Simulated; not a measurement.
Problem. Ac3+, 86 electrons, occupied as [Rn]. All-electron calculation, Dirac Kohn-Sham, LDA (Slater exchange, Perdew-Zunger correlation), spin-unpolarised, spherical densities, finite nucleus; Fermi nuclear charge, rms radius 5.6697 fm. Program: a radial shooting solver on a logarithmic mesh with Libxc functionals. Some entries of the table are withheld. Estimate them.

| orbital | occ. | eigenvalue (eV) | r(max) (bohr) |
|---|---|---|---|
| 1s1/2 | 2 | -106699.5 | 0.008624 |
| 2s1/2 | 2 | -19698.34 | 0.05108 |
| 2p1/2 | 2 | (1) | 0.03672 |
| 2p3/2 | 4 | (2) | 0.04528 |
| 3s1/2 | 2 | -4927.473 | 0.1440 |
| 3p1/2 | 2 | -4604.036 | (3) |
| 3p3/2 | 4 | -3862.995 | (4) |
| 3d3/2 | 4 | -3336.385 | 0.1160 |
| 3d5/2 | 6 | -3183.344 | 0.1206 |
| 4s1/2 | 2 | -1239.627 | 0.3211 |
| 4p1/2 | 2 | -1094.785 | 0.3172 |
| 4p3/2 | 4 | -904.6908 | 0.3510 |
| 4d3/2 | 4 | -669.9391 | 0.3393 |
| 4d5/2 | 6 | -634.6799 | 0.3492 |
| 4f5/2 | 6 | -326.7154 | 0.2995 |
| 4f7/2 | 8 | -317.8331 | 0.3039 |
| 5s1/2 | 2 | -283.3485 | (5) |
| 5p1/2 | 2 | -228.5584 | 0.6970 |
| 5p3/2 | 4 | -185.5974 | 0.7697 |
| 5d3/2 | 4 | -105.4064 | 0.8440 |
| 5d5/2 | 6 | -99.1904 | 0.8689 |
| 6s1/2 | 2 | (6) | 1.460 |
| 6p1/2 | 2 | -46.6633 | 1.602 |
| 6p3/2 | 4 | -39.5328 | 1.791 |

Solution. 
(1) 2p1/2 eigenvalue (eV): -18995.92
(2) 2p3/2 eigenvalue (eV): -15749.83
(3) 3p1/2 r(max) (bohr): 0.1334
(4) 3p3/2 r(max) (bohr): 0.1505
(5) 5s1/2 r(max) (bohr): 0.6748
(6) 6s1/2 eigenvalue (eV): -62.1350

The run behind this needed 0.21 s on one thread of Arm Neoverse N1. The host was shared, so the time is rough.
